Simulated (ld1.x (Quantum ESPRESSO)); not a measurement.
LDA (PZ) TM dataset for Ge (Z = 32), scalar-relativistic all-electron reference.

The input file (ld1.x (Quantum ESPRESSO) 7.5):

```
&input
   title='Ge', zed=32., rel=1, dft='PZ', iswitch=3,
   config='[Ar] 3d10 4s2 4p2',
   nld=3, rlderiv=2.20, eminld=-4.0, emaxld=5.0, deld=0.02
 /
 &inputp
   pseudotype=2, tm=.true., lloc=0,
   nlcc=.false.,
   file_pseudopw='Ge.UPF', file_wfcaegen='ae.wfc', file_wfcncgen='nc.wfc', file_beta='beta', file_chi='chi'
 /
3
4P  2  1   2.00   0.00  2.00  2.00  0.0
3D  3  2  10.00   0.00  1.00  1.00  0.0
4S  1  0   2.00   0.00  1.25  1.25  0.0
 &test
   configts(1)='3d10 4s2 4p2'
 /
```

Command:

```bash
ld1.x < Ge.in > Ge.out
```

Output (shortened: banner, matrices, multipoles, cross overlaps and the repeated all-electron block are left out):

```
[... start of the log left out ...]
     Ekin =    4266.124265 Ry,    2133.062132 Ha,   58043.577571 eV
     Encl =  -10108.779457 Ry,   -5054.389729 Ha, -137536.951145 eV
     Eh   =    1803.889143 Ry,     901.944572 Ha,   24543.162109 eV
     Exc  =    -153.026415 Ry,     -76.513207 Ha,   -2082.030442 eV

     normalization and overlap integrals

     s(1S/1S) =  1.000000  <r> =   0.0471  <r2> =    0.0030  r(max) =   0.0309
     s(2S/2S) =  1.000000  <r> =   0.2104  <r2> =    0.0522  r(max) =   0.1754
     s(2P/2P) =  1.000000  <r> =   0.1839  <r2> =    0.0414  r(max) =   0.1418
     s(3S/3S) =  1.000000  <r> =   0.6254  <r2> =    0.4515  r(max) =   0.5402
     s(3P/3P) =  1.000000  <r> =   0.6478  <r2> =    0.4946  r(max) =   0.5402
     s(3D/3D) =  1.000000  <r> =   0.7371  <r2> =    0.6985  r(max) =   0.5012
     s(4S/4S) =  1.000000  <r> =   2.1065  <r2> =    5.1396  r(max) =   1.7277
     s(4P/4P) =  1.000000  <r> =   2.8791  <r2> =    9.9061  r(max) =   2.1908

     ------------------------ End of All-electron run ------------------------

     --------------------- Generating NC pseudopotential ---------------------

      Generating local pot.: lloc=0, matching radius rcloc =   1.2500

      Wfc   4P  rcut= 1.982  Using Troullier-Martins method

      Wfc   3D  rcut= 1.009  Using Troullier-Martins method

     ------------------- End of pseudopotential generation -------------------

     Computing logarithmic derivative in   2.20457

 %%%%%%%%%%%%%%%%%%%%%%%%%%%%%%%%%%%%%%%%%%%%%%%%%%%%%%%%%%%%%%%%%%%%%%%%%%%%%%
     Error in routine run_pseudo (1):
     Errors in PS-KS equation
 %%%%%%%%%%%%%%%%%%%%%%%%%%%%%%%%%%%%%%%%%%%%%%%%%%%%%%%%%%%%%%%%%%%%%%%%%%%%%%

     stopping ...
```

The run stopped because the pseudo-atom solver did not find the valence states with the expected number of nodes, which is the usual sign of a ghost state.

The run took about 0.81 s on one core of a shared server CPU.
